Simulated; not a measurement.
All-electron atom: Fm91+ in [He] 2s2 2p5 (the NIST ground configuration). Calculated with a radial shooting solver on a logarithmic mesh with Libxc functionals: Dirac Kohn-Sham, BLYP, spin-unpolarised, spherical densities, finite nucleus; open shells fill j = l - 1/2 first; Fermi nuclear charge, rms radius 5.89 fm (estimated from 0.836 A^(1/3) + 0.57 fm).

Normalised radial functions P(r) = r R(r) (large component), r in bohr:

r	1s1/2	2s1/2
0.0007966	3.0356	1.3064
0.0009653	3.4104	1.4606
0.00116	3.7989	1.6177
0.001395	4.2142	1.7815
0.001676	4.6521	1.9487
0.002031	5.1256	2.1208
0.002442	5.5848	2.2758
0.002935	6.0347	2.4105
0.003556	6.4736	2.5149
0.004274	6.8399	2.5623
0.005138	7.1234	2.5370
0.006225	7.2956	2.4072
0.007483	7.3070	2.1571
0.008995	7.1368	1.7592
0.01081	6.7633	1.1955
0.0131	6.1514	0.4247
0.01575	5.3715	-0.4722
0.01893	4.4498	-1.4773
0.02293	3.4173	-2.5522
0.02757	2.4542	-3.4866
0.03314	1.6078	-4.1879
0.04015	0.9190	-4.5329
0.04826	0.4693	-4.4133
0.05801	0.2041	-3.8675
0.06973	0.0732	-3.0166
0.08449	0.0196	-2.0191
0.1016	0.0042	-1.1722
0.1221	0.0006	-0.5662
0.1479	0.0001	-0.2098
0.1778	0.0000	-0.0621

1s1/2: eigenvalue -152913 eV, 0 radial nodes, <r> = 0.0120 bohr, 90 % of the charge inside 0.0224 bohr. 2s1/2: eigenvalue -37394 eV, 1 radial node at r = 0.0143 bohr, <r> = 0.0487 bohr, 90 % of the charge inside 0.0774 bohr.

Cost: the calculation behind this took 0.03 s of wall time on one thread (processor not recorded).
